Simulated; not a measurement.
Reactions of `C=[C]([AlH2])[SiH2]O`.

Gas-phase electronic energies from the program, PBE0-D4/def2-TZVP geometries. CCSD(T)/CBS is the MP2 limit (def2-TZVPP, def2-QZVPP) plus CCSD(T) − MP2 in def2-TZVPP, frozen cores. This one scheme is used for every species. For As outer-core shells are correlated without core-valence functions, which leaves a few kJ/mol of doubt a bond. Scalar relativity is left out up to krypton. One conformer a species, not always the lowest. Close contacts that the SMILES don't draw, and that count in the energies: Al···F 1.99 Å in `[F][Al]([F])[S][AlH2]`.

```json
{"reaction": "`C=[C]([AlH2])[SiH2]O` + H₂ → `C=[CH][AlH2]` + silanol", "CCSD(T)/CBS(def2) (kJ/mol)": "-3"}
{"reaction": "`C=[C]([AlH2])[SiH2]O` + `CCN` → `CC[NH][AlH2]` + `C=C[SiH2]O`", "CCSD(T)/CBS(def2) (kJ/mol)": "-84"}
{"reaction": "`C=[C]([AlH2])[SiH2]O` + `O[SiH2]F` → `O[SiH2]O[SiH2]F` + `C=[CH][AlH2]`", "CCSD(T)/CBS(def2) (kJ/mol)": "-115"}
{"reaction": "`C=[C]([AlH2])[SiH2]O` + NH₃ → `[NH2][AlH2]` + `C=C[SiH2]O`", "CCSD(T)/CBS(def2) (kJ/mol)": "?"}
{"reaction": "`C=[C]([AlH2])[SiH2]O` + `N[Si](O)(O)O` → `O[SiH2]N[Si](O)(O)O` + `C=[CH][AlH2]`", "CCSD(T)/CBS(def2) (kJ/mol)": "?"}
{"reaction": "`C=[C]([AlH2])[SiH2]O` + `NC[SiH2]N` → `NC[SiH2][NH][AlH2]` + `C=C[SiH2]O`", "CCSD(T)/CBS(def2) (kJ/mol)": "-90"}
{"reaction": "`C=[C]([AlH2])[SiH2]O` + `[CH2]1[NH][AlH]1` → `[AlH2][N]1[CH2][AlH]1` + `C=C[SiH2]O`", "CCSD(T)/CBS(def2) (kJ/mol)": "-92"}
{"reaction": "`C=[C]([AlH2])[SiH2]O` + `[F][Al]([F])[SH]` → `[F][Al]([F])[S][AlH2]` + `C=C[SiH2]O`", "CCSD(T)/CBS(def2) (kJ/mol)": "?"}
{"reaction": "`C=[C]([AlH2])[SiH2]O` + H₂ → `C=C[SiH2]O` + `[AlH3]`", "CCSD(T)/CBS(def2) (kJ/mol)": "2"}
{"reaction": "`C=[C]([AlH2])[SiH2]O` + arsine → `O[SiH2][AsH2]` + `C=[CH][AlH2]`", "CCSD(T)/CBS(def2) (kJ/mol)": "-13"}
```

(1) Fill in the missing values. (Best estimate.)

Largest T1 diagnostic: 0.015, for `[CH2]1[NH][AlH]1`.

## Answers

(1) The calculation gave: `C=[C]([AlH2])[SiH2]O` + NH₃ → `[NH2][AlH2]` + `C=C[SiH2]O`: -82.0 kJ/mol; `C=[C]([AlH2])[SiH2]O` + `N[Si](O)(O)O` → `O[SiH2]N[Si](O)(O)O` + `C=[CH][AlH2]`: -68.8 kJ/mol; `C=[C]([AlH2])[SiH2]O` + `[F][Al]([F])[SH]` → `[F][Al]([F])[S][AlH2]` + `C=C[SiH2]O`: -132.7 kJ/mol.

Wall-clock times of runs on species here (2 to 14 atoms): PBE0-D4/def2-TZVPP single point (22 runs), 0.05 to 10 s each on 2 to 4 threads, plus one NVIDIA H100 GPU for one of the runs; MP2/def2-QZVPP single point (17 runs), 4.3 to 47 s each on 2 to 4 threads, plus one NVIDIA H100 GPU for one of the runs; PBE0-D4/def2-TZVP relaxation (22 runs), 0.15 s to 3.1 min each on 2 to 4 threads, plus one NVIDIA H100 GPU for one of the runs; PBE0-D4/def2-TZVP vibrational analysis (19 runs), 0.15 s to 4 min each on 2 to 4 threads. They ran on various AMD EPYC and Arm Neoverse processors (where recorded). Some hosts and some GPUs were shared with other jobs. The program was a development build.
